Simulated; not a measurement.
Program: an electronic-structure code. Geometries: PBE0-D4/def2-TZVP. ΔE: electronic, gas phase. CCSD(T)/CBS adds triple-zeta CCSD(T) − MP2 to the extrapolated MP2 energy (def2 sets, frozen cores). This one scheme is used for every species. DFT in def2-TZVPP. For Ge outer-core shells are correlated without core-valence functions, which leaves a few kJ/mol of doubt a bond. Scalar relativity is left out up to krypton. Each species was taken in one conformer, which may not be the lowest.

`CC[O][GeH]([F])[F]` + H–F → `[F][GeH]([F])[F]` + `CCO`  (ligand exchange at a Ge–O bond)

`CC[O][GeH]([F])[F]`:

```xyz
12

C    -0.914   -0.388   -1.701
C    -0.648    0.148   -0.318
O     0.683   -0.207    0.052
Ge    1.326    0.256    1.600
F     0.259   -0.303    2.832
F     2.773   -0.643    1.772
H    -1.929   -0.134   -2.015
H    -0.806   -1.474   -1.716
H    -0.211    0.038   -2.420
H    -1.359   -0.274    0.400
H    -0.767    1.240   -0.306
H     1.594    1.741    1.821
```

H–F:

```xyz
2

F     0.237   -0.274   -0.283
H    -0.237    0.274    0.283
```

`[F][GeH]([F])[F]`:

```xyz
5

F    -1.498   -0.551    0.512
Ge   -0.001    0.087   -0.006
F     0.348   -0.658   -1.502
F     1.171   -0.478    1.099
H    -0.021    1.600   -0.104
```

`CCO`:

Cartesian coordinates in Å:
```
C -0.817 0.160 -0.374
C 0.657 -0.078 -0.130
O 1.039 0.167 1.208
H -1.066 0.009 -1.428
H -1.094 1.179 -0.095
H -1.430 -0.533 0.211
H 1.256 0.607 -0.735
H 0.931 -1.099 -0.434
H 0.525 -0.411 1.777
```

| species | B2PLYP energy (Eh) |
| --- | --- |
| `CC[O][GeH]([F])[F]` | -2431.39789 |
| H–F | -100.43758 |
| `[F][GeH]([F])[F]` | -2376.86928 |
| `CCO` | -154.97662 |

Question: Work out ΔE.

Answer: ΔE = (-2376.86928) + (-154.97662) − (-2431.39789) − (-100.43758) = -0.01043 Eh = -6.5 kcal/mol. CCSD(T)/CBS gives -4.1 kcal/mol.

Question: What do rigid-rotor, harmonic-oscillator terms from PBE0-D4/def2-TZVP frequencies (298.15 K, 1 bar) make of the CCSD(T)/CBS value? (An estimate is asked.)

Answer: Computed: ΔZPE = +1.6 kcal/mol, ΔH = -3.4 kcal/mol, ΔS = -1 J/(mol·K), ΔG = -3.4 kcal/mol. Modes under 50 cm⁻¹ make the entropy rough.

Largest T1 diagnostic among the species: 0.012.

The D4 term adds +1.9 kcal/mol with B3LYP and +1.1 kcal/mol with PBE0; it sums over pairs of atoms, weighted by their polarisabilities, and B3LYP, whose exchange is more repulsive, gets the larger term. At CCSD(T), def2-SVP lies −2.4 kcal/mol from the extrapolated value and def2-TZVPP −0.8 kcal/mol.

B3LYP here is the variant with VWN-RPA as its local correlation; programs differ in this.

Wall times of runs on species here (2 to 12 atoms): PBE0-D4/def2-TZVPP single point (4 runs), 0.15 to 17 s each on 2 threads, plus one NVIDIA H100 GPU for one of the runs; CCSD(T)/def2-SVP single point (4 runs), 0.15 to 17 s each on 2 threads, plus one NVIDIA H100 GPU for one of the runs; PBE0-D4/def2-TZVP relaxation (4 runs), 0.76 to 35 s each on 2 threads, plus one NVIDIA H100 GPU for one of the runs; CCSD(T)/def2-TZVPP single point (4 runs), 0.25 to 30 s each on 2 threads, plus one NVIDIA H100 GPU for 2 of the runs; PBE0-D4/def2-TZVP vibrational analysis (4 runs), 1.2 s to 2.6 min each on 2 threads, plus one NVIDIA H100 GPU for one of the runs. The processor was AMD EPYC 7R13 (where recorded). Some hosts and some GPUs were shared with other jobs. The program was a development build.
